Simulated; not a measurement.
Computed order of ionisation of roentgenium. At each step one electron was removed from each of the four highest sub-shells of the ion before, moves of one valence electron (up to charge 6) and the configuration listed by NIST were tried, and the lowest configuration was kept. All-electron calculation, Dirac Kohn-Sham, PBE, spin-unpolarised, spherical densities, finite nucleus; Fermi nuclear charge, rms radius of each element as measured or else 0.836 A^(1/3) + 0.57 fm. Program: a radial shooting solver on a logarithmic mesh with Libxc functionals. Sub-shells are occupied by j as written (lower j first in brackets).

| species | lowest configuration found | margin to the next tried (eV) | IE (eV) |
|---|---|---|---|
| Rg14+ | [Hg] 5f14 6p(1/2: 2, 3/2: 1) | 30.593 | 275.49 |
| Rg15+ | [Hg] 5f14 6p(1/2: 2, 3/2: 0) | 33.426 | 332.09 |
| Rg16+ | [Hg] 5f(5/2: 6, 7/2: 7) 6p(1/2: 2, 3/2: 0) | 6.457 | 361.83 |
| Rg17+ | [Hg] 5f(5/2: 6, 7/2: 6) 6p(1/2: 2, 3/2: 0) | 6.646 | 392.23 |
| Rg18+ | [Hg] 5f(5/2: 6, 7/2: 5) 6p(1/2: 2, 3/2: 0) | 6.838 | 423.27 |
| Rg19+ | [Hg] 5f(5/2: 6, 7/2: 4) 6p(1/2: 2, 3/2: 0) | 3.642 | 454.11 |
| Rg20+ | [Hg] 5f(5/2: 6, 7/2: 4) 6p(1/2: 1, 3/2: 0) | 0.806 | 479.05 |
| Rg21+ | [Hg] 5f(5/2: 6, 7/2: 4) | 3.524 | 510.57 |
| Rg22+ | [Hg] 5f(5/2: 6, 7/2: 3) | 7.439 | 543.70 |
| Rg23+ | [Hg] 5f(5/2: 6, 7/2: 2) | 7.642 | 577.40 |
| Rg24+ | [Hg] 5f(5/2: 6, 7/2: 1) | 7.847 | 611.67 |
| Rg25+ | [Hg] 5f(5/2: 6, 7/2: 0) | 8.055 | 654.75 |
| Rg26+ | [Hg] 5f(5/2: 5, 7/2: 0) | 11.116 | 690.54 |
| Rg27+ | [Hg] 5f(5/2: 4, 7/2: 0) | 5.997 | 726.87 |

Spin polarisation and multiplet splitting are left out, so open shells lie too high by an amount that depends on their filling.

Time and hardware: 15 timed runs behind this needed 0.19 to 0.25 s of wall time each (median 0.22 s), on one thread (processor not recorded).
